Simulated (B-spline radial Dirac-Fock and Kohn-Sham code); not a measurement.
# Pa²⁺ 5p3/2: cross section and angular parameters

System: the Pa²⁺ ion in the configuration [Rn] 5f2 6d1; threshold 207.4 eV (orbital energy of the model). Method: Dirac-Hartree-Slater photoionisation with a Latter tail; cross sections with all multipoles, angular parameters from the dipole term and its interference with E2. Computed with a B-spline atomic structure program.

| hν (eV) | σ (kb) | β | γ | δ |
| --- | --- | --- | --- | --- |
| 244 | 266 | -0.548 | 0.171 | -0.015 |
| 268 | 237 | -0.542 | 0.046 | 0.006 |
| 300 | 210 | -0.442 | -0.064 | 0.031 |
| 306 | 205 | -0.419 | -0.077 | 0.035 |
| 461 | 134 | 0.203 | -0.015 | 0.062 |
| 525 | 117 | 0.391 | 0.062 | 0.058 |
| 530 | 116 | 0.404 | 0.067 | 0.058 |
| 575 | 106 | 0.514 | 0.117 | 0.054 |
| 600 | 101 | 0.568 | 0.143 | 0.052 |
| 1110 | 44.7 | 1.151 | 0.343 | 0.014 |
| 1120 | 44.1 | 1.158 | 0.344 | 0.014 |
| 1130 | 43.6 | 1.164 | 0.344 | 0.013 |
| 1230 | 38.6 | 1.221 | 0.341 | 0.009 |
| 1260 | 37.3 | 1.237 | 0.339 | 0.008 |
| 1486.9 | ? | ? | ? | ? |
| 1620 | 25.5 | 1.380 | 0.288 | 0.000 |
| 1810 | 21.4 | 1.434 | 0.251 | -0.003 |
| 1980 | 18.5 | 1.474 | 0.217 | -0.004 |
| 2984.4 | 9.21 | 1.618 | 0.048 | -0.003 |
| 3590 | 6.61 | 1.666 | -0.013 | -0.001 |
| 4900 | 3.66 | 1.726 | -0.052 | 0.007 |
| 6690 | 1.96 | 1.763 | 0.027 | 0.015 |
| 8047.8 | 1.32 | 1.774 | 0.141 | 0.020 |
| 9420 | 0.939 | 1.778 | 0.281 | 0.024 |
| 12000 | 0.542 | 1.774 | 0.570 | 0.030 |

Question: Give the values at Al Kα (taken as 1486.9 eV).

Answer: σ = 29.1 kb, β = 1.335, γ = 0.311, δ = 0.002.
